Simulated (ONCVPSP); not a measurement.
**Logarithmic derivatives: nickel, ONCV**

| Item | Value |
| --- | --- |
| Element | Ni (Z = 28) |
| Generator | ONCVPSP 4.0.1 |
| Type | optimised norm-conserving Vanderbilt (ONCV) |
| Functional | PBE |
| Relativity | fully relativistic |
| Frozen core | [Ne] |
| Valence charge | 18 |
| Reference configuration | 3s2 3p6 3d8 4s2 |
| Partial waves | 3s+4s: rc 1.40 bohr, ncon 4, nbas 9, qcut 11.2 1/bohr, 2 projectors; 3p: rc 1.25 bohr, ncon 3, nbas 8, qcut 8.8 1/bohr, 2 projectors, debl 3.3 Ha; 3d: rc 0.90 bohr, ncon 5, nbas 10, qcut 17.3 1/bohr, 3 projectors, debl 2.2 Ha |
| Local potential | polynomial inside 0.75 bohr (lpopt 5, dvloc0 0 Ha) |
| Core correction | Teter function, fcfact 4.25, rcfact 1.2 |

Open shells are filled in proportion to 2j + 1.

The phase is arctan(r·R′/R) of the radial function R(r), unwrapped; energies in Ha, scanned from -6 to 5 Ha. A pole is an energy at which the radial function vanishes at the test radius. The pseudo phase is shifted by a multiple of π to meet the all-electron one at the reference energy, and phase errors are pseudo minus all-electron; the curves can meet again beyond the range given. Levels narrower than the energy grid can be missing from the lists of poles.

Task: For each channel, where are the poles, and over which energies does the pseudopotential scatter like the atom?

Result:

```tsv
channel	radius (bohr)	reference energy (Ha)	poles, all-electron	poles, pseudo	unbroken range about the reference energy with phases within 0.05 rad	phase error 1 Ha above the reference energy (rad)
s	1.42	-0.21	-3.78	-3.78	the whole range	-0.000
p3/2	1.27	-2.60	-1.80	-1.80	the whole range	-0.000
p1/2	1.27	-2.68	-1.92	-1.92	the whole range	+0.000
d5/2	0.92	-0.32	2.94	2.94	the whole range	-0.000
d3/2	0.92	-0.33	2.90	2.90	the whole range	-0.000
```

Phases in the d5/2 channel:

```
E (Ha)  all-electron  pseudo
 -5.96         1.047   1.047
 -5.68         1.023   1.023
 -5.40         0.996   0.996
 -5.12         0.966   0.966
 -4.84         0.930   0.930
 -4.56         0.890   0.890
 -4.28         0.843   0.843
 -4.00         0.788   0.788
 -3.72         0.723   0.723
 -3.44         0.645   0.645
 -3.16         0.551   0.551
 -2.88         0.439   0.439
 -2.60         0.304   0.304
 -2.32         0.147   0.147
 -2.04        -0.032  -0.032
 -1.76        -0.223  -0.223
 -1.48        -0.413  -0.413
 -1.20        -0.592  -0.592
 -0.92        -0.750  -0.750
 -0.64        -0.886  -0.886
 -0.36        -1.000  -1.000
 -0.08        -1.095  -1.095
  0.20        -1.174  -1.174
  0.48        -1.241  -1.241
  0.76        -1.299  -1.299
  1.04        -1.348  -1.348
  1.32        -1.392  -1.392
  1.60        -1.430  -1.430
  1.88        -1.465  -1.465
  2.16        -1.496  -1.496
  2.44        -1.525  -1.525
  2.72        -1.551  -1.551
  3.00        -1.576  -1.576
  3.28        -1.600  -1.600
  3.56        -1.623  -1.623
  3.84        -1.645  -1.645
  4.12        -1.667  -1.667
  4.40        -1.688  -1.688
  4.68        -1.710  -1.710
  4.96        -1.732  -1.732
```

Cost: the ONCVPSP run behind this took 11 s (wall time) on one thread (processor not recorded).
